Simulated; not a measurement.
Reaction (ligand exchange at the Si–N bond): `C=N/C=N/[SiH3]` + `[SiH3]SS` → `[SiH3]SS[SiH3]` + `C=NC=N`

Calculated with an electronic-structure code (gas phase, PBE0-D4/def2-TZVP geometries, no zero-point term in ΔE). CCSD(T)/CBS is the MP2 limit (def2-TZVPP, def2-QZVPP) plus CCSD(T) − MP2 in def2-TZVPP, frozen cores. DFT in def2-TZVPP. B3LYP here is the variant with VWN-RPA as its local correlation; programs differ in this. One conformer a species, not always the lowest.

CCSD(T)/CBS gives -23.6 kJ/mol.

Task: Another level gave -19.2 kJ/mol. Which?
A. PBE0-D4/def2-TZVPP
B. HF/def2-TZVPP
C. ωB97M-V/def2-TZVPP
D. B3LYP/def2-TZVPP

Result: C. ωB97M-V -19.2, PBE0-D4 -25.8, B3LYP -13.1, HF/def2-TZVPP -7.7 kJ/mol.

Largest T1 diagnostic among the species: 0.015.

The D4 term adds −5.6 kJ/mol with B3LYP and −3.0 kJ/mol with PBE0; it sums over pairs of atoms, weighted by their polarisabilities, and B3LYP, whose exchange is more repulsive, gets the larger term. In def2-TZVPP, CCSD(T) changes the Hartree–Fock value by −14.0 kJ/mol (the triples alone add −2.9 kJ/mol) and MP2 changes it by −13.3 kJ/mol.

CCSD(T)/CBS has its own doubt, a few kJ/mol and more with outer-core shells, so smaller differences from it don't rank the levels.

Wall-clock times of runs on species here (7 to 11 atoms): PBE0-D4/def2-TZVPP single point (4 runs), 2.2 to 2.8 s each on 2 to 4 threads; PBE0-D4/def2-TZVP vibrational analysis (2 runs), 71 to 77 s each on 2 threads. They ran on Arm Neoverse V1 or Intel Xeon 6975P-C (where recorded). Some hosts were shared with other jobs. The program was a development build.
